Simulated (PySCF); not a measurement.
**Bonding in ethyl acrylate**

Ethyl acrylate, C5H8O2.
Numbering: `[CH2:1]=[CH:2][C:3](=[O:4])[O:5][CH2:6][CH3:7]` (hydrogens: H8, H9 on C1; H10 on C2; H11, H12 on C6; H13, H14, H15 on C7)

Structure used (GFN2-xTB), in Å, numbered top down from 1:
```
atom  x, y, z in Å
C1     3.2450    0.2632   -0.0234
C2     1.9773    0.6107   -0.1867
C3     0.8769   -0.3187    0.1516
O4     1.0098   -1.4353    0.5884
O5    -0.3115    0.2467   -0.0929
C6    -1.4652   -0.5437    0.1912
C7    -2.6974    0.2718   -0.1520
H8     4.0600    0.9244   -0.2634
H9     3.4909   -0.7129    0.3624
H10    1.6714    1.5728   -0.5686
H11   -1.4165   -1.4658   -0.3994
H12   -1.4509   -0.8216    1.2514
H13   -3.5906   -0.3086    0.0589
H14   -2.7173    1.1842    0.4379
H15   -2.6865    0.5407   -1.2049
```

Bond orders from the PBE0/pcSseg-1 density (PySCF). Isolated species at its GFN2-xTB geometry (one conformer only).

(1) How far do the computed orders between heavy atoms stray from the drawn ones?

(2) Give the Mayer order of every bond, beside its length.

Answers

(1) The largest departure is 0.162, at O5–C6 (drawn single, 0.838). Drawn single, order below 0.88: O5–C6 (0.838).

(2) 
```tsv
bond	drawn as	length (Å)	Mayer order
C1–C2	double	1.325	1.936
C2–C3	single	1.480	0.982
C3–O4	double	1.206	1.943
C3–O5	single	1.339	1.079
O5–C6	single	1.427	0.838
C6–C7	single	1.517	1.068
C1–H8	single	1.077	0.951
C1–H9	single	1.078	0.939
C2–H10	single	1.079	0.959
C6–H11	single	1.096	0.948
C6–H12	single	1.096	0.948
C7–H13	single	1.086	0.959
C7–H14	single	1.087	0.963
C7–H15	single	1.087	0.963
```

By pair of heavy elements: C–C: lowest C2–C3 (0.982, 1.480 Å), highest C1–C2 (1.936, 1.325 Å); in 1 of the 3 pairs the longer bond (by over 0.003 Å) has the higher order (by 0.02 or more). C–O: lowest O5–C6 (0.838, 1.427 Å), highest C3–O4 (1.943, 1.206 Å).

Task: Sum the orders of all bonds at each heavy atom with more than one neighbour and set the sums beside the valence in the SMILES.

Result: C1 3.826 (drawn 4), C2 3.877 (drawn 4), C3 4.004 (drawn 4), O5 1.917 (drawn 2), C6 3.802 (drawn 4), C7 3.953 (drawn 4). Orders between atoms that aren't bonded are not in these sums.

Mayer orders depend on the basis set.

The PBE0/pcSseg-1 NMR shielding run behind this (15 atoms in its input) took 18 s of wall time on one thread of Arm Neoverse V1, with a peak memory of 0.74 GiB. The host was shared, so the time is rough.
